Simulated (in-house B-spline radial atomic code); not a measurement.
Orbital energies and mean radii along the 101-electron series, configuration [Rn] 5f14 7s1. The effective charge is n√(-2ε), a non-relativistic measure. Computed with a radial B-spline atomic code at the basis-set limit: non-relativistic Hartree-Fock, average of the configuration, point nuclei.

This level leaves out relativity, spin-orbit splitting included, which matters for heavy ions.

```csv
ion,Z,energy of 5s (Eh),mean radius of 5s (bohr),energy of 7s (Eh),mean radius of 7s (bohr),effective charge of 5s
No+,102,-13.762,0.64363,-0.36147,4.3361,26.232
Lr2+,103,-14.79,0.6335,-0.63898,3.6824,27.194
Rf3+,104,-15.896,0.6236,-0.9571,3.2751,28.192
```

Cost: 3 timed runs behind this took 0.12 s of wall time each, on one thread (processor not recorded).
